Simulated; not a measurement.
Values are calculated unless marked as measured or tabulated.
Md II, 100 electrons, occupied as [Rn] 5f13 7s1. Code: a radial shooting solver on a logarithmic mesh with Libxc functionals. Model: Dirac Kohn-Sham, PBE, spin-unpolarised, spherical densities, point nucleus; open shells fill j = l - 1/2 first.

Unscreened Slater integrals over Kohn-Sham orbitals (hartree). Large and small components are both included.

| integral | value |
|---|---|
| F0(7s1/2,7s1/2) | 0.26120 |
| F0(7s1/2,5f7/2) | 0.33134 |
| G3(7s1/2,5f7/2) | 0.018500 |
| F0(7s1/2,5f5/2) | 0.33242 |
| G3(7s1/2,5f5/2) | 0.016820 |
| F0(7s1/2,6p3/2) | 0.31904 |
| G1(7s1/2,6p3/2) | 0.043359 |
| F0(5f7/2,5f7/2) | 0.82828 |
| F2(5f7/2,5f7/2) | 0.40295 |
| F4(5f7/2,5f7/2) | 0.26115 |
| F6(5f7/2,5f7/2) | 0.19116 |
| F0(5f7/2,5f5/2) | 0.84419 |
| F2(5f7/2,5f5/2) | 0.41164 |
| F4(5f7/2,5f5/2) | 0.26713 |
| G2(5f7/2,5f5/2) | 0.41088 |
| G4(5f7/2,5f5/2) | 0.26674 |
| G6(5f7/2,5f5/2) | 0.19540 |
| F0(5f7/2,6p3/2) | 0.62171 |
| F2(5f7/2,6p3/2) | 0.25879 |
| G2(5f7/2,6p3/2) | 0.16242 |
| G4(5f7/2,6p3/2) | 0.11935 |
| F0(5f5/2,5f5/2) | 0.86087 |
| F2(5f5/2,5f5/2) | 0.42123 |
| F4(5f5/2,5f5/2) | 0.27382 |
| F0(5f5/2,6p3/2) | 0.62807 |
| F2(5f5/2,6p3/2) | 0.25589 |
| G2(5f5/2,6p3/2) | 0.15368 |
| G4(5f5/2,6p3/2) | 0.11402 |
| F0(6p3/2,6p3/2) | 0.54062 |
| F2(6p3/2,6p3/2) | 0.29345 |

The run behind this took 0.31 s of wall time on one thread (processor not recorded).
